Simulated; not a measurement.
`C[SiH](F)[SiH2]F` + H₂S → `C[SiH](F)S` + `F[SiH3]` at 298.15 K and 1 bar (cleavage of the Si–Si bond).

Computed with an electronic-structure code on PBE0-D4/def2-TZVP structures; ΔE is electronic, products minus reactants. CBS: MP2 limit from def2 TZ/QZ plus the TZ coupled-cluster correction, frozen cores. This one scheme is used for every species. One conformer a species, not always the lowest.

```
           species  CCSD(T)/CBS energy (Eh)  H − E (kJ/mol)  S (J/(mol·K))
`C[SiH](F)[SiH2]F`               -819.53717           203.6          373.5
               H₂S               -398.97279            49.9          205.7
      `C[SiH](F)S`               -827.81979           172.3          329.6
         `F[SiH3]`               -390.72345            82.6          238.5
```

H − E and S are ideal-gas, rigid-rotor, harmonic terms from PBE0-D4/def2-TZVP, for one conformer and one mirror image of each species. 1 Eh = 2625.50 kJ/mol, R = 8.31446 J/(mol·K).

Q: By hand: ΔE, ΔH, ΔS and ΔG.

A: ΔE = (-827.81979) + (-390.72345) − (-819.53717) − (-398.97279) = -0.03328 Eh = -87.4 kJ/mol. Δ(H − E) = 172.3 + 82.6 − 203.6 − 49.9 = 1.4, so ΔH = -86.0 kJ/mol. ΔS = 329.6 + 238.5 − 373.5 − 205.7 = -11.1 J/(mol·K). ΔG = -86.0 − 298.15 × (-11.1)/1000 = -82.7 kJ/mol.

Q: By hand: the equilibrium constant, and the temperature at which ΔG would vanish if ΔH and ΔS stayed fixed.

A: log₁₀ K = −ΔG/(RT ln 10) = 14.5. ΔG = 0 at ΔH/ΔS = 7748 K, far beyond where these terms or the molecules hold.

The number of gas molecules stays the same, so ΔS is small and ΔH decides. A doubt of 5 kJ/mol in ΔE shifts log₁₀ K by 0.9 here. Other conformers and mirror images would add mixing entropy, several J/(mol·K) or more a flexible species. Modes under 60 cm⁻¹, often nearly free rotors, make the harmonic entropy too high. These are equilibria of isolated gas molecules and say nothing of rates. Largest T1 diagnostic: 0.012 (customary marks: 0.02 for closed shells, 0.045 for open ones).

Wall times of runs on species here (3 to 11 atoms): PBE0-D4/def2-TZVP relaxation (4 runs), 0.6 to 21 s each; PBE0-D4/def2-TZVP vibrational analysis (4 runs), 2.9 s to 2.2 min each. They ran on 2 to 4 threads of Arm Neoverse V1 (where recorded). Some hosts were shared with other jobs. The program was a development build.
